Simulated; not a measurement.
Reactions of `[F][GeH2][CH2][GeH3]`.

Isolated molecules relaxed with PBE0-D4/def2-TZVP; ΔE leaves out vibrations. CCSD(T)/CBS is the MP2 limit (def2-TZVPP, def2-QZVPP) plus CCSD(T) − MP2 in def2-TZVPP, frozen cores. This one scheme is used for every species, atoms too. DFT in def2-TZVPP. B3LYP here is the variant with VWN-RPA as its local correlation; programs differ in this. Open shells (•) are unrestricted, without spin–orbit coupling. Spin–orbit coupling would lower the free atoms: a little for C, F; clearly for Ge. Bonds to Ge are less sure, by a few kJ/mol each and by 10 to 20 or more in all where they break to atoms, as the def2 sets lack core-valence functions. Scalar relativity is left out up to krypton. Each species was taken in one conformer, which may not be the lowest.

| reaction | CCSD(T)/CBS(def2) (kJ/mol) |
| --- | --- |
| `[F][GeH2][CH2][GeH3]` + `BC(=C)O` → `BC(=C)[O][GeH3]` + `[CH3][GeH2][F]` | -26 |
| `[F][GeH2][CH2][GeH3]` + NH₃ → `N[CH2][GeH3]` + `[F][GeH3]` | ? |
| `[F][GeH2][CH2][GeH3]` → C• + F• + 2 Ge• + 7 H• | 3452 |
| `[F][GeH2][CH2][GeH3]` → `F[CH2][GeH2][GeH3]` | 137 |

Question: Fill in the missing values. (Best estimate.)

Answer: the program gave: `[F][GeH2][CH2][GeH3]` + NH₃ → `N[CH2][GeH3]` + `[F][GeH3]`: +100.6 kJ/mol.

Largest T1 diagnostic: 0.013, for `BC(=C)[O][GeH3]`.

Wall-clock times of runs on species here (4 to 12 atoms): PBE0-D4/def2-TZVPP single point (8 runs), 0.46 to 15 s each on 2 to 4 threads; PBE0-D4/def2-TZVP vibrational analysis (5 runs), 7.5 s to 6.5 min each on 2 threads. They ran on various AMD EPYC and Intel Xeon processors (where recorded). Some hosts were shared with other jobs. The program was a development build.
